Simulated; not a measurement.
Cost and result for the atomization energy of C2H3NOSe (`[SeH]C1=NCO1`) (8 atoms, 8 bonds).

Charge 0, multiplicity 1. Correlated methods include outer-core shells of Se, which these sets cover unevenly. Scalar relativity is left out up to krypton. Geometry: relaxed with PBE0-D4/def2-TZVP. It is one conformer, not always the lowest. Program: an electronic-structure code. All runs use 4 threads of an Arm Neoverse V1 on a shared host. Times are those of one run each, without the atoms' runs, and a repeat can differ threefold. Electronic energies, without spin–orbit coupling; frozen cores. CCSD(T)/CBS adds CCSD(T) − MP2 in def2-TZVPP to the MP2 limit, and its time is that of the two runs behind it. T1 = 0.013. With those shells the extrapolation isn't a true limit. B3LYP takes the VWN-RPA correlation (the form of Gaussian; ORCA's B3LYP/G).

CCSD(T)/CBS is a level of theory with its own doubt, some kJ/mol a heavy atom from the limit and from the frozen cores, so smaller differences don't rank the functionals.

| level | functions | wall time |
| --- | --- | --- |
| PBE-D4/def2-TZVPP (with forces) | 214 | 2 s |
| PBE0-D4/def2-TZVPP | 214 | 2.7 s |
| r2SCAN-D4/def2-TZVPP (with forces) | 214 | 4.1 s |
| B3LYP-D4/def2-TZVPP (with forces) | 214 | 4.1 s |
| B2PLYP/def2-TZVPP | 214 | 4.9 s |
| ωB97X-V/def2-TZVPP | 214 | 7 s |
| ωB97M-V/def2-TZVPP (with forces) | 214 | 10 s |
| MP2/def2-QZVPP | 407 | 18 s |
| CCSD(T)/def2-TZVPP | 214 | 2.2 min |
| CCSD(T)/CBS(def2) | – | 2.5 min |

(1) What atomization energy does each give, and how far from CCSD(T)/CBS? (Best estimate.)

Answers

(1) The calculation gave: 
```tsv
level	atomization (kcal/mol)	difference from CCSD(T)/CBS	per bond
PBE-D4/def2-TZVPP (with forces)	768.2	41.2	5.2
PBE0-D4/def2-TZVPP	737.2	10.2	1.3
r2SCAN-D4/def2-TZVPP (with forces)	732.2	5.2	0.7
B3LYP-D4/def2-TZVPP (with forces)	727.3	0.3	0.0
B2PLYP/def2-TZVPP	719.5	-7.5	-0.9
ωB97X-V/def2-TZVPP	732.9	5.9	0.7
ωB97M-V/def2-TZVPP (with forces)	730.2	3.2	0.4
MP2/def2-QZVPP	742.2	15.2	1.9
CCSD(T)/def2-TZVPP	702.4	-24.6	-3.1
CCSD(T)/CBS(def2)	727.0	0.0	0.0
```

In def2-TZVPP, CCSD(T) changes the Hartree–Fock value by +250.1 kcal/mol (the triples alone add +20.3 kcal/mol) and MP2 changes it by +275.4 kcal/mol; breaking electron pairs costs correlation energy, which Hartree–Fock lacks. The D4 term adds +6.7 kcal/mol with B3LYP and +3.4 kcal/mol with PBE0; it sums over pairs of atoms, weighted by their polarisabilities, and B3LYP, whose exchange is more repulsive, gets the larger term. From PBE to PBE0 (25 % exact exchange), in def2-TZVPP and without D4, the atomization energy moves by −30.3 kcal/mol: exact exchange takes away binding that semilocal exchange gives to molecules.

For some Ge, Se and Sn compounds the MP2-based and the directly extrapolated limit differ by 10 to 25 kJ/mol.
